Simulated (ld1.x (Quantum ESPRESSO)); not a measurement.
# Plane-wave convergence, TM potential for terbium (Tb)

* Element: Tb
* Generator: ld1.x (Quantum ESPRESSO) 7.5
* Type: norm-conserving Troullier–Martins (Kleinman–Bylander form)
* Functional: LDA (PZ)
* Relativity: scalar-relativistic
* Frozen core: [Kr] 4d10 4f8
* Valence charge: 11
* Reference configuration: 5s2 5p6 5d1 6s2 6p0
* Partial waves: 5s (bound): rc 2.10 bohr; 5d (bound): rc 2.45 bohr; 5p (bound): rc 1.70 bohr
* Local potential: the p channel
* Core correction: a·sin(br)/r model core inside 1.45 bohr

Occupied shells without a wave of their own: 6s. They enter only through the test configuration that unscreens the potential, and ld1.x also counts them in the model core charge.

The pseudo-atom Hamiltonian at the reference potential is diagonalised in spherical Bessel functions j_l(qr) that vanish at 20 bohr, with q² up to the cutoff. All-electron valence levels (Ry): 5s -3.7778, 6s -0.3192, 5d -0.1901, 5p -2.0571, 6p -0.1024.

**Question.** How do the lowest levels (Ry) of each channel move with the cutoff, and are there ghosts?

**Answer.**

| cutoff (Ry) | s #1 | s #2 | s #3 | d #1 | d #2 | p #1 | p #2 | f #1 | f #2 | Σ f·Δε (mRy) |
| --- | --- | --- | --- | --- | --- | --- | --- | --- | --- | --- |
| 8 | -3.7237 | -0.3500 | -0.0037 | -0.1305 | 0.0549 | -1.9284 | -0.0921 | 0.0990 | 0.2075 | 956.2 |
| 15 | -3.7589 | -0.3521 | -0.0041 | -0.1841 | 0.0508 | -2.0054 | -0.1006 | 0.0990 | 0.2074 | 365.7 |
| 30 | -3.7755 | -0.3577 | -0.0049 | -0.1901 | 0.0504 | -2.0499 | -0.1028 | 0.0990 | 0.2074 | 48.6 |
| 45 | -3.7776 | -0.3579 | -0.0049 | -0.1901 | 0.0504 | -2.0554 | -0.1033 | 0.0990 | 0.2074 | 11.2 |
| 70 | -3.7777 | -0.3580 | -0.0050 | -0.1902 | 0.0504 | -2.0569 | -0.1034 | 0.0990 | 0.2074 | 1.4 |
| 100 | -3.7778 | -0.3580 | -0.0050 | -0.1902 | 0.0504 | -2.0571 | -0.1034 | 0.0990 | 0.2074 | 0.2 |
| 400 | -3.7778 | -0.3580 | -0.0050 | -0.1902 | 0.0504 | -2.0571 | -0.1034 | 0.0990 | 0.2074 | 0.0 |

Result: no extra level below or beside the all-electron valence levels (s, d, p, f tested); 10 mRy is reached at 55 Ry and 1 mRy at 80 Ry.

The potential misses its own reference levels by up to 0.5 eV. ld1.x takes every shell without a wave as core, so the model core holds the 6s electrons as well and exchange and correlation see them twice. This cancels in the reference configuration, but the file is broken for other ones, and its errors say nothing about a proper core correction. 1 of 9 tests not solved or not reliable.

Timing: the run behind this took 4 s of wall time on one thread (processor not recorded).
